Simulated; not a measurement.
The numbers below are computed, except where a source is named.
Co, configuration [Ar] 3d7 4s2 (the NIST ground configuration).

Level of theory: scalar-relativistic Kohn-Sham, PBE, spin-polarised, spherical densities, finite nucleus; open shells are filled with parallel spins first; Fermi nuclear charge, rms radius 3.7875 fm (a radial shooting solver on a logarithmic mesh with Libxc functionals).

Energy parts (Ry):
| part | energy |
|---|---|
| total | -2786.44022 |
| kinetic | 2822.40853 |
| electron-nucleus | -6675.27211 |
| Hartree | 1185.23731 |
| exchange-correlation | -118.81396 |

Orbitals (lengths in bohr, moments of r in powers of bohr; r(max) is where P^2 peaks):
orbital	occ.	eigenvalue (Ry)	r(max)
1s down	1	-558.0552	0.03678
1s up	1	-558.0550	0.03678
2s up	1	-66.10509	0.2132
2s down	1	-65.99243	0.2130
2p up	3	-56.60620	0.1721
2p down	3	-56.52116	0.1719
3s up	1	-7.62588	0.6683
3s down	1	-7.38256	0.6690
3p up	3	-4.92184	0.6779
3p down	3	-4.68369	0.6791
3d up	5	-0.69144	0.6656
3d down	2	-0.48054	0.6727
4s up	1	-0.42073	2.282
4s down	1	-0.38034	2.374
4p up	0	-0.10030	3.166
4p down	0	-0.08787	3.357

The highest occupied level is 4s down at -5.175 eV. Summed over all electrons, <r^2> = 37.19 bohr^2, which gives a Langevin (diamagnetic) susceptibility term of -29.5 x 10^-6 cm^3/mol. The spin density at the nucleus is 0.053 e/bohr^3 (1s -0.017, 2s -1.738, 3s 0.920, 4s 0.888).

Time and hardware: the calculation behind this took 0.25 s of wall time on one thread (processor not recorded).
